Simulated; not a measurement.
Vertical singlet–triplet gap (eV) of eight compounds of closed-shell metals: PBE beside CAM-B3LYP, computed with an electronic-structure code for isolated molecules in the bases named; differences from unrounded values. The eight are the first of their class met in an unordered collection, after screening for sound electronic states; none was chosen by its value. Functionals give these values as differences of separate SCF runs (ΔSCF), EOM-CCSD as a root; each molecule has one DFT geometry for both levels.

```
molecule                                                                                                                                         basis  CAM-B3LYP   PBE  difference
-------------------------------------------------------------------------------------------------------------------------------------------  ---------  ---------  ----  ----------
Al(F)(Cl)2(OH2) (AlCl₂FH₂O), SMILES O.[Cl][Al]([F])[Cl] (of its parts, which are bonded in the computed structure), neutral, multiplicity 1  def2-SVPD       7.38  6.33       -1.05
CH3Cl2GaO, SMILES [Ga]([O]C)([Cl])[Cl]                                                                                                       def2-SVPD       5.35  4.64       -0.71
Al(H)3(HNMe2) (C2H10AlN), SMILES N(C)C.[AlH3] (of its parts, which are bonded in the computed structure), neutral, multiplicity 1            def2-SVPD       6.50  5.69       -0.81
Al(F)2(Et) (C₂H₅AlF₂), SMILES C[CH2][Al]([F])[F]                                                                                             def2-SVPD       6.35  5.77       -0.57
Al(F)(OH)(SMe) (CH₄AlFOS), SMILES C[S][Al]([OH])[F]                                                                                          def2-SVPD       5.21  4.80       -0.41
Mg(Et)(SH) (C₂H₆MgS), SMILES C[CH2][Mg][SH]                                                                                                  def2-SVPD       4.31  3.76       -0.55
Ga(H)(Cl)2(SH2) (Cl2GaH3S), SMILES S.[Cl][GaH][Cl] (of its parts, which are bonded in the computed structure), neutral, multiplicity 1       def2-SVPD       6.38  5.56       -0.82
CH4AlBrO, SMILES C[O][AlH][Br]                                                                                                               def2-SVPD       6.36  5.37       -0.99
```

PBE lies below CAM-B3LYP in 8 and above it in 0 of the eight; the mean signed difference is -0.74 and the largest -1.05 eV.
